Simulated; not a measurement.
Gas-phase electronic energies from the program, PBE0-D4/def2-TZVP geometries. CBS: MP2 limit from def2 TZ/QZ plus the TZ coupled-cluster correction, frozen cores. This one scheme is used for every species. Functionals use def2-TZVPP. B3LYP here is the variant with VWN-RPA as its local correlation; programs differ in this. One conformer a species, not always the lowest.

Reaction (cleavage of the Si–B bond): `BOB[SiH3]` + `[SiH3]C1=CN1` → `[SiH3]C1=CN1[SiH3]` + `BOB`

`BOB[SiH3]`:

Z-matrix (Å, degrees):
```
Si
B 1 2.028
H 1 1.491 2 109.1
H 1 1.491 2 109.1 3 -116.7
H 1 1.487 2 113.8 3 121.6
O 2 1.368 1 120.4 3 -121.4
H 2 1.204 1 121.5 3 58.6
B 6 1.368 2 124.7 1 -179.9
H 8 1.199 6 119.5 2 -0.2
H 8 1.195 6 117.3 2 179.9
```

`[SiH3]C1=CN1`:

```xyz
9

Si    1.227   -0.388   -0.746
C    -0.284   -0.031    0.221
C    -1.338   -0.210    0.923
N    -0.917    1.184    0.964
H     1.160    0.339   -2.040
H     1.305   -1.849   -0.991
H     2.417    0.077    0.009
H    -2.093   -0.827    1.379
H    -1.477    1.705    0.283
```

`[SiH3]C1=CN1[SiH3]`:

Z-matrix (Å, degrees):
```
Si
C 1 1.822
H 1 1.485 2 109.4
H 1 1.485 2 109.6 3 119.3
H 1 1.484 2 108.2 3 -120.1
C 2 1.282 1 164.7 3 138.3
N 2 1.611 1 136.7 3 -66.5
H 6 1.079 2 150.6 1 -16.2
Si 7 1.748 2 118.4 1 78.1
H 9 1.495 7 112.5 2 25.7
H 9 1.488 7 108.4 2 146.8
H 9 1.484 7 107.9 2 -94.8
```

`BOB`:

```xyz
7

B    -0.910    0.745   -0.288
O    -0.365   -0.507   -0.295
B     0.850   -0.828    0.240
H    -0.307    1.651    0.217
H    -1.984    0.881   -0.795
H     1.202   -1.968    0.162
H     1.513    0.026    0.760
```

| level | ΔE (kJ/mol) | difference from CCSD(T)/CBS |
| --- | --- | --- |
| PBE-D4 | -36.9 | 13.1 |
| r2SCAN-D4 | -46.8 | 3.2 |
| B3LYP-D4 | -52.8 | -2.8 |
| B3LYP | -46.6 | 3.4 |
| SCS-MP2/def2-TZVPP | -58.7 | -8.7 |
| CCSD/def2-TZVPP | -46.5 | 3.5 |
| CCSD(T)/def2-TZVPP | -47.9 | 2.1 |
| HF/def2-QZVPP | -57.0 | -7.0 |
| MP2/def2-QZVPP | -62.6 | -12.6 |
| MP2/CBS(def2) | -62.9 | -12.9 |
| CCSD(T)/CBS | -50.0 | 0 |

Largest T1 diagnostic among the species: 0.014.

The D4 term adds −6.3 kJ/mol with B3LYP and −3.5 kJ/mol with PBE0; it sums over pairs of atoms, weighted by their polarisabilities, and B3LYP, whose exchange is more repulsive, gets the larger term.

CCSD(T)/CBS has its own doubt, a few kJ/mol and more with outer-core shells, so smaller differences from it don't rank the levels.

Wall-clock times of runs on species here (7 to 12 atoms): PBE-D4/def2-TZVPP single point (4 runs), 1.1 to 3 s each on 2 to 4 threads; B3LYP-D4/def2-TZVPP single point (4 runs), 4.8 to 5.5 s each on 2 to 4 threads; r2SCAN-D4/def2-TZVPP single point (4 runs), 1.6 to 6 s each on 2 to 4 threads; PBE0-D4/def2-TZVP relaxation (4 runs), 12 to 62 s each on 2 to 4 threads; CCSD(T)/def2-QZVPP single point, 71 s on 4 threads; PBE0-D4/def2-TZVP vibrational analysis (3 runs), 24 s to 2.1 min each on 2 to 4 threads. They ran on various Arm Neoverse and Intel Xeon processors. The hosts were shared, so the times are rough. The program was a development build.
